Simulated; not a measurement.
InCl2Me (CH₃Cl₂In). Total charge 0; triplet. Geometry r2SCAN-D4/def2-SVP, that of the neutral singlet; atoms count from 1.

| atom | x (Å) | y (Å) | z (Å) |
| --- | --- | --- | --- |
| In1 | -0.160 | 0.982 | 0.052 |
| Cl2 | -1.025 | 2.280 | -1.710 |
| Cl3 | 0.255 | 2.298 | 1.957 |
| C4 | 0.196 | -1.127 | -0.062 |
| H5 | -0.746 | -1.643 | 0.172 |
| H6 | 0.965 | -1.406 | 0.670 |
| H7 | 0.516 | -1.385 | -1.080 |

In the def2 sets In takes a core potential; there is no spin–orbit coupling. At PBE0-D4/def2-TZVP a singlet of charge 0 lies 4.78 eV below the triplet at the same geometry.

(1) Estimate the Mulliken populations from the PBE0/def2-TZVP orbitals of the program.

(2) Where does the spin sit?

(3) And the Mayer bond orders between heavy atoms (over 0.3)?

Answers

(1) 
```tsv
atom	charge (e)	spin (α − β)
In1	0.47	0.74
Cl2	-0.29	0.34
Cl3	-0.29	0.34
C4	-0.37	0.53
H5	0.15	0.02
H6	0.16	0.01
H7	0.16	0.01
```
Mulliken values depend strongly on the basis.

(2) Summed by element: In 0.74, Cl 0.69, C 0.53, H 0.04, of 2 unpaired in all. Largest on single atoms: In1 0.74, C4 0.53, Cl3 0.34.

(3) In1–Cl2 0.82 (2.35 Å); In1–Cl3 0.82 (2.35 Å).
